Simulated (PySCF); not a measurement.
Rn: excitation energy

Rn [Rn] (1S) → Rn [Xe] 4f14 5d10 6s1 6p6 7p1 (3P), as a difference of total energies. Calculation: PySCF 2.14, in aug-cc-pVTZ-PP with one added diffuse shell each of d, f type with ECP60MDF (6s5p5d3f, 67 functions); scalar relativity through the core potential. Correlated levels: valence: 5s2 5p6 5d10 frozen. The calculations carry no spin-orbit coupling.

| method | excitation energy (cm⁻¹) |
| --- | --- |
| UHF | 213710 |
| LDA | 198020 |
| PBE | 194960 |
| PBE0 | 201530 |
| r2SCAN | 200020 |
| MN15 | 209220 |
| M06-L | 199610 |
| CAM-B3LYP | 204960 |
| wB97X-V | 207280 |
| MP2 (valence) | 203070 |
| SCS-MP2 (valence) | 201130 |

The upper state lies above the first ionisation limit, where it may autoionise and the basis confines it. A Rydberg-like electron needs more diffuse functions than a valence basis has.

The promoted electron is Rydberg-like, and one or two diffuse shells describe it only roughly, which tends to raise the upper state.
